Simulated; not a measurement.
Fr83+, 4 electrons, occupied as [He] 2s2 (the NIST ground configuration). All-electron calculation, scalar-relativistic Kohn-Sham, PBE, spin-unpolarised, spherical densities, point nucleus. Program: a radial shooting solver on a logarithmic mesh with Libxc functionals.

Normalised radial functions P(r) = r R(r), r in bohr:

r	3s
0.001217	0.6389
0.001351	0.6823
0.001499	0.7275
0.001663	0.7741
0.001845	0.8220
0.002064	0.8746
0.00229	0.9238
0.002541	0.9728
0.00282	1.0207
0.003154	1.0702
0.0035	1.1130
0.003883	1.1514
0.004309	1.1838
0.004781	1.2085
0.005348	1.2242
0.005934	1.2261
0.006584	1.2134
0.007306	1.1833
0.008171	1.1284
0.009067	1.0534
0.01006	0.9527
0.01116	0.8238
0.01239	0.6652
0.01385	0.4601
0.01537	0.2383
0.01706	-0.0114
0.01893	-0.2845
0.02117	-0.5967
0.02349	-0.8925
0.02607	-1.1804
0.02892	-1.4434
0.03209	-1.6620
0.0359	-1.8228
0.03983	-1.8794
0.0442	-1.8253
0.04904	-1.6444
0.05485	-1.2981
0.06086	-0.8392
0.06753	-0.2651
0.07494	0.3915
0.08315	1.0835
0.093	1.8014
0.1032	2.3752
0.1145	2.7993
0.1271	3.0297
0.1421	3.0393
0.1577	2.8382
0.175	2.4763
0.1942	2.0153
0.2154	1.5247
0.241	1.0349
0.2674	0.6618
0.2967	0.3862
0.3292	0.2040
0.3682	0.0907
0.4086	0.0377
0.4533	0.0137

3s (empty): eigenvalue -11995.6 eV, 2 radial nodes at r = 0.0170, 0.0705 bohr, <r> = 0.141 bohr, 90 % of the charge inside 0.205 bohr.

The calculation behind this took 0.04 s on one thread (processor not recorded).
